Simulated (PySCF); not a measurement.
Match the calculated data to a structure.

All candidates are C5H11NSi.

| technique | computed result |
| --- | --- |
| 1H NMR | chemical shifts (computed TMS as zero) by class: 7.10 (1 H), 5.94 (1 H), 5.51 (2 H), 1.29 (6 H), -0.20 (1 H) ppm [GIAO PBE0/pcSseg-1] |
| 13C NMR | chemical shifts (computed TMS as zero) by class: 168.1 (1 C), 127.2 (1 C), 67.2 (1 C), 33.8 (2 C) ppm [GIAO PBE0/pcSseg-1] |
| Triplet | lowest triplet excitation (Tamm–Dancoff): 4.38 eV [TDA PBE0/def2-SVPD] |
| UV, strongest line | among the 8 lowest singlet transitions: S8 at 7.04 eV (176 nm, f = 0.262) [TDDFT PBE0/def2-SVPD] |
| UV, first state | lowest singlet excitation: 5.28 eV (235 nm, f = 0.024) [TDDFT PBE0/def2-SVPD] |
| Rotational structure | rotational constants A, B, C: 3.684, 1.763, 1.628 GHz [GFN2-xTB] |
| Polarisability | 90.1 au [PBE0/def2-SVPD] |
| Dipole | 1.06 D [PBE0/def2-SVPD] |
| NMR, other nuclei | isotropic shieldings of nuclei other than C and H, by class: 219 (1 N), 380 (1 Si) ppm [GIAO PBE0/pcSseg-1] |

The electronic properties come from PySCF, for the isolated species, density fitting. Levels stand in brackets. Geometry: GFN2-xTB; no solvent, vibrations or thermal averaging. Each NMR value is the plain mean over a class of atoms that symmetry, rotation or inversion makes alike.

Question: Which candidate is it?
A. `CC1(C)C=C[SiH2]N1`
B. `C=CN1CCC[SiH2]1`
C. `C=C=CC[SiH2]NC`
D. `C=C[C@@H]1CC[SiH2]N1`
E. `CN([SiH3])[C@]12C[C@H]1C2`

Answer: A. It is `CC1(C)C=C[SiH2]N1`. Numbering: `[CH3:1][C:2]1([CH3:3])[CH:4]=[CH:5][SiH2:6][NH:7]1`. Its formula, C5H11NSi, gives 2 degrees of unsaturation: 1 ring and 1 π bond in the structure found. 5 carbons fall into 4 classes; from least to most shielded: alkene CH carbon [C4] (168.1 ppm), alkene CH carbon [C5] (127.2 ppm), ring sp3 carbon bound to nitrogen [C2] (67.2 ppm), methyl carbon [C1/C3] (33.8 ppm, 2 C). Hydrogen classes from least to most shielded: 1 H on an alkene CH carbon, C4 (7.10 ppm), 1 H on an alkene CH carbon, C5 (5.94 ppm), 2 H on an SiH2 silicon, Si6 (5.51 ppm), 6 H on 2 methyl carbons, C1/C3 (1.29 ppm), 1 H on a silicon-bound nitrogen, N7 (-0.20 ppm). The other shieldings belong to: 219 ppm, silicon-bound nitrogen [N7]; 380 ppm, SiH2 silicon [Si6]. The optimised geometry has point group Cs and is an asymmetric top.

The others, at the same levels:
- `C=C[C@@H]1CC[SiH2]N1` fails: it has 5 carbon classes against 4; its computed 13C shifts are 152.6 (1 C), 116.5 (1 C), 66.5 (1 C), 35.0 (1 C), 7.4 (1 C) ppm, 1H shifts are 6.06 (1 H), 5.25 (1 H), 5.06 (1 H), 5.04 (1 H), 4.91 (1 H), 3.82 (1 H), 2.04 (1 H), 1.95 (1 H), 1.17 (1 H), 1.01 (1 H), 0.26 (1 H) ppm and rotational constant A is 4.149 GHz (against 3.684 GHz).
- `C=CN1CCC[SiH2]1` fails: it has 5 carbon classes against 4; its computed 13C shifts are 144.2 (1 C), 87.5 (1 C), 50.2 (1 C), 28.4 (1 C), 11.3 (1 C) ppm, 1H shifts are 6.53 (1 H), 4.95 (2 H), 4.09 (1 H), 3.90 (1 H), 3.01 (2 H), 2.02 (2 H), 1.12 (2 H) ppm and rotational constant A is 3.995 GHz (against 3.684 GHz).
- `C=C=CC[SiH2]NC` fails: it has 5 carbon classes against 4; its computed 13C shifts are 221.1 (1 C), 94.0 (1 C), 78.0 (1 C), 32.2 (1 C), 16.6 (1 C) ppm, 1H shifts are 5.38 (1 H), 4.90 (2 H), 4.76 (2 H), 2.80 (3 H), 1.56 (2 H), -0.42 (1 H) ppm and rotational constant A is 3.171 GHz (against 3.684 GHz).
- `CN([SiH3])[C@]12C[C@H]1C2` fails: its computed 13C shifts are 42.2 (1 C), 33.9 (1 C), 32.6 (2 C), 8.2 (1 C) ppm, 1H shifts are 4.60 (3 H), 2.96 (3 H), 2.35 (1 H), 1.37 (2 H), 0.50 (2 H) ppm and rotational constant A is 3.384 GHz (against 3.684 GHz).

Each candidate is one conformer, not necessarily the lowest. Dipoles, sizes and rotational constants follow the conformer. The torsions of the flexible species, by atom-mapped SMILES:
- `[CH2:1]=[C:2]=[CH:3][CH2:4][SiH2:5][NH:6][CH3:7]`: C2–C3–C4–Si5 107°, C3–C4–Si5–N6 -49°, C4–Si5–N6–C7 -176°
- `[CH3:1][N:2]([SiH3:3])[C@:4]12[CH2:5][C@H:6]1[CH2:7]2`: C1–N2–C4–C5 -92°

The conformers of `CC1(C)C=C[SiH2]N1`, `C=C[C@@H]1CC[SiH2]N1` and `C=CN1CCC[SiH2]1` aren't listed.

Timing: 10 timed runs behind this (inputs of 18 atoms) took 37 s to 1.7 min of wall time each (median 71 s), on one thread of various Arm Neoverse and Intel Xeon processors (where recorded). Of these: PBE0/pcSseg-1 NMR shielding (5 runs), 37 to 70 s each; TDDFT PBE0/def2-SVPD, 76 s. Each time covers all that its run computed. Some hosts were shared, so the times are rough.
